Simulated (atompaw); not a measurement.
**Sb: PAW (atompaw) pseudisation with LDA (PW92), scalar-relativistic reference atom.**

atompaw 4.2.0.5 was run on this input:

```
Sb 51
LDA-PW scalarrelativistic loggrid 1500 logderivrange -5 5 251
5 5 4 0 0 0
5 1 2.75
0 0 0
c
c
c
c
v
c
c
c
v
c
v
2
2.20 1.95 2.10 1.85
y
-0.75
n
y
4.35
n
y
-1.8
n
custom polynom gramschmidtortho besselshape
bessel
0.95
2.20
2.20
2.20
2.20
1.70
PWSCFOUT
UPFDX 0.0125d0 UPFXMIN -7.d0 UPFZMESH 51.d0
END
```

Command:

```bash
atompaw < Sb.input > Sb.log
```

The program printed (summary file):

```
[... start of the log left out ...]
   Valence                  :     -464.39678357840114

 PAW parameters:
       lmax =            2
         rc =    2.2104918411463004
        irc =         1088
   rc_shape =    1.9566966462040418
    rc_vloc =    2.1162781937085207
    rc_core =    1.8570511588401548
   Vloc: truncated form - Vps(r)=A.sin(qr)/r for r<rc
   Projector type: polynomial pseudization + Gram-Schmidt ortho.
   Bessel compensation charge shape zeroed at   1.9567E+00

 Number of basis functions     6
 No.   n  nodes  l      Energy         Cp coeff         Occ
  1    5    4    0   -0.1097825E+01  0.1000000E+01  0.2000000E+01
  2  999    5    0   -0.7500000E+00  0.1005643E+01  0.0000000E+00
  3    5    3    1   -0.4919135E+00  0.1000000E+01  0.2750000E+01
  4  999    4    1    0.4350000E+01  0.3401017E-01  0.0000000E+00
  5    4    1    2   -0.2612345E+01  0.1000000E+01  0.1000000E+02
  6  999    2    2   -0.1800000E+01  0.3887596E+00  0.0000000E+00

 Eigenvalues of overlap operator (in the basis of projectors):
    1       -8.02524631E-02
    2        1.45432977E-02
    3        1.50097228E+00
    4        1.69643329E+00
    5        3.74622617E+00
    6        2.42381245E+01

The overlap operator has at least one negative eigenvalue!
It might be not positive definite...
Program is stopping.
This probably means that your projectors are too similar
or that your PAW basis is incomplete.
Advice: try to change your input parameters (f.i. : reference energies).
```

The run stopped because the overlap operator built from these waves and projectors is not positive definite.

The run took about 4 s on one core of a shared server CPU.
